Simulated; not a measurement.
Results at the PBE0-D4/def2-TZVP geometry: LUMO energy (ωB97M-V/def2-TZVPP) -0.39 eV; LUMO energy (PBE0/def2-TZVPP) -2.39 eV; HOMO energy (PBE/def2-TZVPP) -7.65 eV.

Q: Which molecule gave them?
A. `C[O][Sn]([CH3])([F])[SH]`
B. `O=C=[N][SnH3]`
C. `[Cl][SnH]([Cl])[Br]`
D. `C=[CH][Sn]([F])([F])[F]`

A: C. The others give `C[O][Sn]([CH3])([F])[SH]`: 0.82, -1.10, -6.39; `O=C=[N][SnH3]`: 0.78, -0.70, -6.83; `C=[CH][Sn]([F])([F])[F]`: 0.28, -1.80, -8.29.

Wall-clock times of runs on species here: PBE0-D4/def2-TZVP vibrational analysis (3 runs), 36 s to 2.9 min each. They ran on 2 to 4 threads of AMD EPYC 7R13 or Arm Neoverse V2 (where recorded), plus one NVIDIA H100 GPU for one of the runs. Some shared hosts and GPUs; development build.
